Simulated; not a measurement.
Ideal-gas functions of `[CH3][Ga][SiH3]` radical at 800 K and 1 bar, from a frequency run at PBE0-D4/def2-TZVP.

Molar mass 115.87 g/mol, point group Cs (symmetry number 1), electronic degeneracy 2, moments of inertia 35.754, 200.463, 227.25 u Å². Harmonic wavenumbers (cm⁻¹, unscaled): 31, 65, 103, 290, 399, 437, 538, 576, 710, 847, 930, 935, 1188, 1428, 1442, 2176, 2199, 2205, 3037, 3118, 3156.

Use S(trans) = R[1.5 ln M + 2.5 ln T − 1.1517]; rotational temperatures θ = 24.2544 K / I; S(rot) = R[ln(√π/σ · √(T³/θAθBθC)) + 1.5]; for each mode x = 1.438777 ν̃/T, S = R[x/(eˣ − 1) − ln(1 − e⁻ˣ)] and H = RT x/(eˣ − 1); 1 cm⁻¹ = 0.0119627 kJ/mol; R = 8.31446 J/(mol·K).

Task: By hand: the entropy, in J/(mol·K).

Result: Translation 188.6. Rotation: θ = 0.6784, 0.121, 0.1067 K, giving 120.3. Vibration, mode by mode: 32.32, 26.17, 22.35, 13.82, 11.25, 10.53, 8.91, 8.38, 6.82, 5.58, 4.94, 4.91, 3.42, 2.44, 2.39, 0.83, 0.80, 0.80, 0.23, 0.20, 0.19, in all 167.3. Electronic 5.8. Sum 482.0 J/(mol·K).

Task: By hand: H − E and G − E in kJ/mol, counted from the electronic energy.

Result: Zero-point energy ½ × 25810 × 0.0119627 = 154.4; thermal vibration 58.4; translation, rotation and pV give 4 RT = 26.6. H − E = 239.4 kJ/mol, and G − E = 239.4 − 800 × 482.0/1000 = -146.2 kJ/mol.

Vibration gives 35 % of the entropy, 80.8 J/(mol·K) of it from the modes under 150 cm⁻¹: soft modes count most, and the harmonic formula is weakest for them.

Wall-clock times of runs on this molecule (9 atoms): PBE0-D4/def2-TZVP relaxation, 47 s; PBE0-D4/def2-TZVP vibrational analysis, 99 s. They ran on 4 threads of Intel Xeon Platinum 8175M. The hosts were shared, and the program was a development build.
